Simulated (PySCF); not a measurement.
**C₆ coefficients of unlike pairs at PBE0**

Calculated with PySCF 2.14 from the dipole response of each species, C₆(A,B) = (3/π) ∫ α_A(iu) α_B(iu) du, in atomic units, from isotropic polarisabilities. For ions this is the dispersion term alone; charge-induced terms of lower order in 1/R come first.

```json
{"species": "F⁺", "configuration": "[He] 2s2 2p4 (3P)", "basis": "aug-cc-pVQZ with one added diffuse shell each of s, p, d, f, g type (7s6p5d4f3g)", "relativity": "none", "α (bohr³)": "1.829", "C₆ (like pair)": "3.398"}
{"species": "Cu⁺", "configuration": "[Ar] 3d10 (1S)", "basis": "aug-cc-pwCVTZ-PP with ECP10MDF (8s8p7d4f3g)", "relativity": "core potential", "α (bohr³)": "6.241", "C₆ (like pair)": "19.01"}
{"species": "At", "configuration": "[Xe] 4f14 5d10 6s2 6p5 (2P)", "basis": "aug-cc-pVQZ-PP with one added diffuse shell each of s, p, d, f, g type with ECP60MDF (8s8p6d4f3g)", "relativity": "core potential", "α (bohr³)": "40.16", "C₆ (like pair)": "493.0"}
{"species": "Cr⁺", "configuration": "[Ar] 3d5 (6S)", "basis": "aug-cc-pwCVTZ-DK (10s9p7d4f3g)", "relativity": "spin-free X2C", "α (bohr³)": "12.36", "C₆ (like pair)": "45.89"}
```

(1) Estimate C₆ for Cr⁺ with Cu⁺.

No spin-orbit coupling is included.

The other pairs:

| pair | C₆ |
| --- | --- |
| Cr⁺, At | 149.0 |
| Cu⁺, F⁺ | 7.858 |
| At, F⁺ | 35.87 |
| At, Cu⁺ | 92.28 |
| Cr⁺, F⁺ | 11.56 |

Results:

(1) The integral gives 29.02. The combination rule 2 C_A C_B / (C_A α_B/α_A + C_B α_A/α_B) gives 28.69 and the geometric mean 29.54.
